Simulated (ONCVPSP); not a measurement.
# Logarithmic derivatives: Pd, ONCV

palladium, optimised norm-conserving Vanderbilt (ONCV), made with ONCVPSP 4.0.1 (PBE, scalar-relativistic). Core [Ar] 3d10, reference 4s2 4p6 4d10. Waves: 4s: rc 1.05 bohr, ncon 4, nbas 7, qcut 6.5 1/bohr, 2 projectors, debl 2.3 Ha; 4p: rc 1.70 bohr, ncon 4, nbas 8, qcut 6.3 1/bohr, 2 projectors, debl 0.7 Ha; 4d: rc 2.00 bohr, ncon 4, nbas 9, qcut 7.4 1/bohr, 3 projectors, debl 1.1 Ha. Local part: polynomial inside 0.70 bohr (lpopt 5, dvloc0 1 Ha). Core correction: none.

In the s channel the program set the typed energies aside and used -3.136, 0.250 Ha. In the p channel the program set the typed energies aside and used -1.882, 0.250 Ha.

The phase is arctan(r·R′/R) of the radial function R(r), unwrapped; energies in Ha, scanned from -5 to 5 Ha. A pole is an energy at which the radial function vanishes at the test radius. The pseudo phase is shifted by a multiple of π to meet the all-electron one at the reference energy, and phase errors are pseudo minus all-electron; the curves can meet again beyond the range given. Levels narrower than the energy grid can be missing from the lists of poles.

Q: For each channel, where are the poles, and over which energies does the pseudopotential scatter like the atom?

A:

```tsv
channel	radius (bohr)	reference energy (Ha)	poles, all-electron	poles, pseudo	unbroken range about the reference energy with phases within 0.05 rad	phase error 1 Ha above the reference energy (rad)
s	1.06	-3.14	1.47	1.47	the whole range	-0.000
p	1.73	-1.88	-1.49	-1.49	the whole range	-0.000
d	2.03	-0.15	0.30	0.30	the whole range	+0.000
```

Note: no bound ghost flagged; GHOST(+) flagged for s at 2.84 eV, p at 231.0 eV.

Phases in the d channel:

| E (Ha) | all-electron | pseudo |
| --- | --- | --- |
| -4.96 | 1.386 | 1.386 |
| -4.48 | 1.375 | 1.375 |
| -4.00 | 1.361 | 1.361 |
| -3.52 | 1.343 | 1.343 |
| -3.04 | 1.321 | 1.321 |
| -2.56 | 1.291 | 1.291 |
| -2.08 | 1.247 | 1.247 |
| -1.60 | 1.174 | 1.174 |
| -1.12 | 1.019 | 1.019 |
| -0.64 | 0.443 | 0.443 |
| -0.16 | -1.143 | -1.143 |
| 0.32 | -1.581 | -1.581 |
| 0.80 | -1.772 | -1.772 |
| 1.28 | -1.978 | -1.978 |
| 1.76 | -2.417 | -2.417 |
| 2.24 | -3.497 | -3.497 |
| 2.72 | -4.186 | -4.186 |
| 3.20 | -4.424 | -4.424 |
| 3.68 | -4.537 | -4.537 |
| 4.16 | -4.606 | -4.606 |
| 4.64 | -4.654 | -4.654 |

Timing: the ONCVPSP run behind this needed 3.3 s of wall time on one thread (processor not recorded).
